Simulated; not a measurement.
Values are calculated unless marked as measured or tabulated.
All-electron atom: Fl in [Rn] 5f14 6d10 7s2 7p2 (a chosen configuration; the ground configuration is not known). Code: a radial shooting solver on a logarithmic mesh with Libxc functionals. Model: Dirac Kohn-Sham, PBE, spin-unpolarised, spherical densities, point nucleus; open shells fill j = l - 1/2 first.

Radial electron density D(r) = 4 pi r^2 rho(r):

```
   r/bohr * D(r) (the largest magnitude, 236, reaches the edge; | marks zero)
0.0008552 |                 *
 0.001012 |                    *
 0.001197 |                       *
 0.001404 |                           *
 0.001661 |                              *
 0.001965 |                                  *
 0.002325 |                                      *
  0.00275 |                                          *
 0.003227 |                                             *
 0.003817 |                                               *
 0.004516 |                                                *
 0.005342 |                                                 *
 0.006268 |                                                *
 0.007415 |                                              *
 0.008772 |                                            *
  0.01038 |                                         *
  0.01227 |                                        *
   0.0144 |                                        *
  0.01704 |                                          *
  0.02016 |                                              *
  0.02384 |                                                  *
  0.02798 |                                                     *
   0.0331 |                                                    *
  0.03916 |                                                 *
  0.04632 |                                             *
  0.05479 |                                            *
   0.0643 |                                               *
  0.07606 |                                                    *
  0.08998 |                                                      *
   0.1064 |                                                 *
   0.1249 |                                          *
   0.1478 |                                      *
   0.1748 |                                        *
   0.2068 |                                          *
   0.2446 |                                      *
    0.287 |                            *
   0.3395 |                   *
   0.4016 |                 *
   0.4751 |                 *
   0.5575 |                *
   0.6595 |            *
   0.7802 |         *
   0.9229 |      *
    1.092 |    *
    1.281 |   *
    1.516 |  *
    1.793 | *
    2.121 |*
    2.489 |*
    2.944 *
    3.483 *
     4.12 *
    4.873 *
    5.719 *
    6.765 *
    8.003 *
    9.467 *
```

D(r) has 5 maxima, at r = 0.00513, 0.0296, 0.0864, 0.205, 0.471 bohr, and minima at 0.0130, 0.0522, 0.149, 0.402 bohr, inside which lie 2.29, 10.49, 30.25, 63.76 electrons.

The run behind this took 0.26 s (wall time) on one thread (processor not recorded).
